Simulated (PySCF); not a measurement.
**(OMe)2Al-NH-SiH3**

Geometry:
| atom | x (Å) | y (Å) | z (Å) |
| --- | --- | --- | --- |
| Al1 | -0.191 | 0.275 | 0.172 |
| O2 | -0.989 | -1.121 | -0.193 |
| C3 | -1.368 | -2.399 | -0.605 |
| O4 | -0.952 | 1.584 | 0.821 |
| C5 | -1.760 | 2.581 | 1.367 |
| N6 | 1.580 | 0.456 | -0.118 |
| Si7 | 2.776 | -0.568 | -0.846 |
| H8 | -2.296 | -2.341 | -1.182 |
| H9 | -0.592 | -2.850 | -1.229 |
| H10 | -1.534 | -3.037 | 0.267 |
| H11 | -2.797 | 2.244 | 1.440 |
| H12 | -1.403 | 2.840 | 2.367 |
| H13 | -1.724 | 3.474 | 0.736 |
| H14 | 1.915 | 1.383 | 0.106 |
| H15 | 2.998 | -0.206 | -2.256 |
| H16 | 2.315 | -1.952 | -0.752 |
| H17 | 4.022 | -0.364 | -0.095 |

Level of theory: GIAO PBE0/def2-SVP magnetisability, rotational g tensor and spin-rotation constants, non-relativistic, gas phase in PySCF. Geometry: GFN2-xTB.

Question: Give the nuclear spin-rotation constants along the inertial axes (H = +C I·J) beside the isotropic shieldings.

Answer: Rotational constants 1.9147, 1.0382, 0.6843 GHz. A star marks the isotopologue with that one atom substituted, in its own axes.
| atom | isotope | Caa (kHz) | Cbb (kHz) | Ccc (kHz) | mean (kHz) | σ (ppm) |
| --- | --- | --- | --- | --- | --- | --- |
| Al1 | 27Al | 0.717 | 0.386 | 0.326 | 0.476 | 532.7 |
| N6 | 14N | 0.069 | 0.013 | 0.016 | 0.033 | 271.6 |
| H8 | 1H | -0.105 | -0.071 | -0.016 | -0.064 | 27.8 |
| H9 | 1H | 0.096 | -0.111 | -0.060 | -0.025 | 27.7 |
| H10 | 1H | -0.182 | -0.088 | 0.023 | -0.083 | 27.8 |
| H11 | 1H | -0.093 | -0.003 | -0.065 | -0.053 | 27.8 |
| H12 | 1H | -0.206 | -0.054 | 0.008 | -0.084 | 27.8 |
| H13 | 1H | -0.208 | -0.049 | 0.005 | -0.084 | 27.8 |
| H14 | 1H | -0.210 | -0.015 | -0.096 | -0.107 | 33.0 |
| H15 | 1H | -0.149 | -0.083 | 0.023 | -0.070 | 26.9 |
| H16 | 1H | -0.165 | 0.036 | -0.055 | -0.061 | 27.1 |
| H17 | 1H | -0.136 | -0.016 | -0.028 | -0.060 | 27.0 |
| O2 | 17O* | -0.097 | -0.064 | -0.018 | -0.060 | 339.9 |
| C3 | 13C* | 0.372 | 0.133 | 0.142 | 0.216 | 143.0 |
| Si7 | 29Si* | -0.834 | -0.541 | -0.348 | -0.574 | 466.6 |

For the geometry as given, no vibrational averaging.

The PySCF run behind this (17 atoms in its input) needed 22 s (wall time) on one thread of Arm Neoverse V2, with a peak memory of 0.7 GiB. The host was shared with other jobs.
